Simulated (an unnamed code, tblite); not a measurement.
Forces on Ni(CO)4 (NiC₄O₄) at its PBE-D4/def2-SVP geometry. The state is a singlet with charge 0.

The xTB rows come from tblite. The restricted singlet is unstable towards broken spin symmetry in Hartree–Fock (as tested in another run); at PBE0-D4/def2-TZVP, ωB97X-V/def2-TZVP this wasn't settled.

GFN2-xTB (tblite), largest force 2.34 eV/Å:

```xyz
9
positions Å, forces eV/Å
Ni    0.002    0.000    0.002    0.008   -0.006    0.002
C     0.670   -0.893    1.435    0.811   -1.117    1.791
O     1.087   -1.462    2.348   -0.842    1.155   -1.852
C     1.118    1.361   -0.442    1.390    1.698   -0.565
O     1.826    2.226   -0.727   -1.436   -1.754    0.582
C    -1.633    0.669    0.415   -2.047    0.844    0.507
O    -2.673    1.097    0.674    2.110   -0.869   -0.523
C    -0.149   -1.138   -1.405   -0.192   -1.413   -1.759
O    -0.247   -1.859   -2.300    0.199    1.461    1.817
```

PBE0-D4/def2-TZVP (unnamed code), largest force 2.45 eV/Å:

```
Ni 0.013 -0.007 0.005
C 0.871 -1.206 1.933
O -0.872 1.201 -1.925
C 1.499 1.832 -0.612
O -1.491 -1.822 0.606
C -2.210 0.912 0.544
O 2.192 -0.903 -0.541
C -0.209 -1.523 -1.899
O 0.207 1.517 1.888
```

ωB97X-V/def2-TZVP (unnamed code), largest force 2.61 eV/Å:

```
Ni 0.014 -0.007 0.006
C 0.929 -1.284 2.059
O -0.837 1.153 -1.849
C 1.597 1.951 -0.650
O -1.432 -1.750 0.583
C -2.354 0.971 0.580
O 2.105 -0.868 -0.520
C -0.223 -1.624 -2.022
O 0.199 1.457 1.814
```

Wall time of the runs with 9 atoms in the input: PBE0-D4/def2-TZVP single point in the unnamed code, 3.5 s on 4 threads; wB97X-V/def2-TZVP single point in the unnamed code, 6.5 s on 4 threads. They ran on AMD EPYC 9R45. The hosts were shared, and the unnamed code was a development build.
